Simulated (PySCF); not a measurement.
The vertical singlet excitations below were computed for one of the candidates. Theory: TDDFT PBE0/def2-SVPD, vertical, gas phase, core orbitals frozen in the response (PySCF). Geometries: GFN2-xTB, one conformer each.

| state | λ (nm) | f |
| --- | --- | --- |
| S1 | 212.6 | 0.0011 |
| S2 | 164.6 | 0.041 |
| S3 | 163.6 | 0.0046 |
| S4 | 159.8 | 0.036 |
| S5 | 155.5 | 0.059 |
| S6 | 152.5 | 0.053 |
| S7 | 148.8 | 0.0020 |
| S8 | 147.8 | 0.039 |

Triplets computed (Tamm–Dancoff): 5.25, 6.11, 7.34 eV.

Orbital energies (eV): HOMO-3 -9.72, HOMO-2 -8.79, HOMO-1 -8.60, HOMO -8.19, LUMO 0.02, LUMO+1 0.45, LUMO+2 1.36.

Question: Which candidate is it?
A. `C[Si](C)(C)OC=O`
B. `C#CC#CC(C)=O`
C. `C(C(C)=O)#C/C=N/C`

Answer: A. Its S1, at 5.83 eV, is the highest among the candidates; the nearest of the others has S1 at 3.89 eV. S1 is HOMO→LUMO (97%). S1 has the pattern of n→π* at C=O. At the same level the other candidates give, for their lowest levels:
- `C#CC#CC(C)=O`: 342 nm (f 0.000); 315 nm (f 0.000); 274 nm (f 0.072); 244 nm (f 0.000); 215 nm (f 0.006); T1 3.12 eV; HOMO -7.86, LUMO -2.45 eV
- `C/N=C/C#CC(C)=O`: 319 nm (f 0.002); 293 nm (f 0.001); 269 nm (f 0.038); 240 nm (f 0.015); 233 nm (f 0.015); T1 3.30 eV; HOMO -7.80, LUMO -2.08 eV

The values belong to the conformer `[CH3:1][Si:2]([CH3:3])([CH3:4])[O:5][CH:6]=[O:7]`: C1–Si2–O5–C6 61°, Si2–O5–C6–O7 0°.

Time and hardware: 3 timed runs behind this (TDDFT PBE0/def2-SVPD; inputs of 11 to 17 atoms) took 25 to 42 s of wall time each, on one thread of Arm Neoverse N1 (where recorded). Some hosts were shared, so the times are rough.
